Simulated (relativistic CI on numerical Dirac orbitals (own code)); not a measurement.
Calculated at this level of theory: Dirac-Coulomb-Breit CI, separate exchange-only KLI orbitals for each configuration, QED by a radiative potential, unscaled Slater integrals (own radial code, finite nucleus).

Configuration list (outside the closed core [Kr] 4d10 4f14): 5s2.5p6.5d, 5s2.5p6.5f, 5s2.5p5.5d2, 5s2.5p6.5g, 5s2.5p5.5d.5f, 5s2.5p6.6s, 5s.5p6.5d2, 5s2.5p5.5d.5g, 5s2.5p6.6p, 5s.5p6.5d.5f, 5s2.5p5.5d.6s, 5s2.5p6.6d, 5s.5p6.5d.5g, 5s2.5p6.6f, 5s2.5p5.5d.6p, 5s2.5p6.7s, 5s2.5p6.6g, 5s2.5p6.7p, 5s.5p6.5f.6s, 5s2.5p5.5d.6d, 5p6.5d3, 5p5.5d4, 5p5.5d3.5f, 5p6.5d.5f2, 5p6.5f3, 5p5.5d2.5f2, 5p6.5f2.5g, 5p5.5d.5f3, 5p6.5f2.6s, 5s.5p6.5f2, 5s.5p5.5f3. Double excitations out of closed p, d and f shells are left out; levels of such configurations are missing from the list, as are those of other unlisted configurations, and high levels can miss mixing partners. These lack a partner that the ground configuration has and come out too high: 5s2.5p5.5d.5g, 5s2.5p5.5d.6s, 5s2.5p5.5d.6p, 5s2.5p5.5d.6d, 5s2.5p6.6p.

At this charge energies of transitions that change n are usually good to better than 1 %, and those within a shell (Δn = 0) to a few per cent.

Outline of the computed level scheme of Lv XLVIII. Lowest level of each configuration: 5s2.5p6.5d 2D_3/2 at 0.000 eV; 5s2.5p5.5d2 4D°_3/2 at 177.434 eV; 5s2.5p6.5f 2F°_5/2 at 292.660 eV; 5s2.5p6.6s 2S_1/2 at 387.482 eV; 5s2.5p6.6p 2P°_1/2 at 449.897 eV; 5s2.5p5.5d.5f 4G_5/2 at 450.048 eV.

Some strong electric-dipole decays among the lowest 45 levels: 5s2.5p6.6p 2P°_1/2 → 5s2.5p6.5d 2D_3/2 (5.0e+12 s⁻¹); 5s2.5p6.5f 2F°_5/2 → 5s2.5p6.5d 2D_3/2 (4.9e+12 s⁻¹); 5s2.5p5.5d2 2D°_5/2 → 5s2.5p6.5d 2D_5/2 (3.9e+12 s⁻¹); 5s2.5p6.5f 2F°_7/2 → 5s2.5p6.5d 2D_5/2 (3.2e+12 s⁻¹); 5s2.5p5.5d2 2P°_1/2 → 5s2.5p6.5d 2D_3/2 (3.1e+12 s⁻¹); 5s2.5p5.5d2 2P°_3/2 → 5s2.5p6.5d 2D_5/2 (2.8e+12 s⁻¹); 5s2.5p5.5d2 2D°_3/2 → 5s2.5p6.5d 2D_3/2 (2.8e+12 s⁻¹); 5s2.5p5.5d.5f 4F_3/2 → 5s2.5p5.5d2 4D°_1/2 (2.6e+12 s⁻¹).

LS names give the leading component of a level, which can be under half, so a name can repeat, a term be missing and a line seem to break the LS rules.

Cost: the calculation behind this took 14 s (wall time) on one thread of Intel Xeon Platinum 8488C (Sapphire Rapids). The host was shared with other jobs, which can slow a run.
